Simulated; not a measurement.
Values are calculated unless marked as measured or tabulated.
Rf1.6+, 102.4 electrons, occupied as [Rn] 5f14 6d0.4 7s2 (fractional occupations, a model configuration).

Code: a radial shooting solver on a logarithmic mesh with Libxc functionals. Model: scalar-relativistic Kohn-Sham, BLYP, spin-unpolarised, spherical densities, point nucleus.

Energy parts (eV):
part                       energy
total                 -1048341.68
kinetic                1322872.87
electron-nucleus      -2735473.63
Hartree                 380435.67
exchange-correlation    -16176.59

Orbitals (lengths in bohr, moments of r in powers of bohr; r(max) is where P^2 peaks):
| orbital | occ. | eigenvalue (eV) | <r> | <r^4> | r(max) |
|---|---|---|---|---|---|
| 1s | 2 | -158343.3 | 0.01118 | 9.730e-08 | 0.006308 |
| 2s | 2 | -31127.25 | 0.04696 | 0.00001247 | 0.03932 |
| 2p | 6 | -24425.45 | 0.04576 | 0.00001338 | 0.03521 |
| 3s | 2 | -8164.662 | 0.1218 | 0.0004404 | 0.1126 |
| 3p | 6 | -6357.014 | 0.1295 | 0.0005949 | 0.1191 |
| 3d | 10 | -5103.188 | 0.1187 | 0.0004698 | 0.09804 |
| 4s | 2 | -2235.260 | 0.2609 | 0.008411 | 0.2497 |
| 4p | 6 | -1649.431 | 0.2876 | 0.01275 | 0.2740 |
| 4d | 10 | -1171.591 | 0.2970 | 0.01557 | 0.2764 |
| 4f | 14 | -700.9862 | 0.2851 | 0.01513 | 0.2350 |
| 5s | 2 | -540.4930 | 0.5240 | 0.1312 | 0.5040 |
| 5p | 6 | -350.5265 | 0.5997 | 0.2310 | 0.5695 |
| 5d | 10 | -183.5635 | 0.6882 | 0.4317 | 0.6317 |
| 5f | 14 | -31.6142 | 0.9386 | 2.229 | 0.7417 |
| 6s | 2 | -91.9350 | 1.137 | 2.985 | 1.043 |
| 6p | 6 | -47.4244 | 1.448 | 8.355 | 1.279 |
| 6d | 0.4 | -14.4484 | 2.316 | 66.85 | 1.845 |
| 7s | 2 | -17.0826 | 2.899 | 128.9 | 2.571 |

The highest occupied level is 6d at -14.448 eV. Summed over all electrons, <r^2> = 64.94 bohr^2, which gives a Langevin (diamagnetic) susceptibility term of -51.4 x 10^-6 cm^3/mol. The density falls to 0.001 e/bohr^3 at r = 4.36 bohr.

The calculation behind this took 0.28 s on one thread (processor not recorded).
